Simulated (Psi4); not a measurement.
Conformational energy of 2-phenylpyridine, C11H9N, SMILES c1ccc(-c2ccccn2)cc1. Scanned: dihedral C3–C4–C5–N10; all other coordinates were relaxed at GFN2-xTB. Points at φ and −φ are mirror images.

Geometry of the scan point at -100° (Å):
```
21

C      3.4391    -0.3715     0.0801
C      2.8425     0.8665     0.2485
C      1.4648     0.9851     0.2050
C      0.6733    -0.1363    -0.0102
C     -0.8021    -0.0088    -0.0459
C     -1.4416     0.4759    -1.1859
C     -2.8200     0.5951    -1.1742
C     -3.5118     0.2356    -0.0276
C     -2.7816    -0.2281     1.0554
N     -1.4663    -0.3470     1.0520
C      1.2757    -1.3782    -0.1665
C      2.6538    -1.4930    -0.1267
H      4.5149    -0.4627     0.1137
H      3.4519     1.7424     0.4171
H      0.9961     1.9497     0.3383
H     -0.8620     0.7455    -2.0561
H     -3.3467     0.9639    -2.0431
H     -4.5866     0.3146     0.0244
H     -3.2694    -0.5187     1.9772
H      0.6587    -2.2513    -0.3207
H      3.1162    -2.4610    -0.2538
```

Computed with PBE-D3(BJ)/def2-SVP // GFN2-xTB (Psi4).

Scanned values (°): -160, -140, -120, -100, -80, -60, -40, -20, 0, 20, 40, 60, 80, 100, 120, 140, 160, 180.

Question: Locate the minima and the barriers on this grid.

Answer: Lower than their neighbours: 0° (0.0 mEh), 180° (0.0 mEh). Higher than their neighbours: -100° (8.9 mEh), 100° (8.9 mEh). The whole profile spans 8.9 mEh.
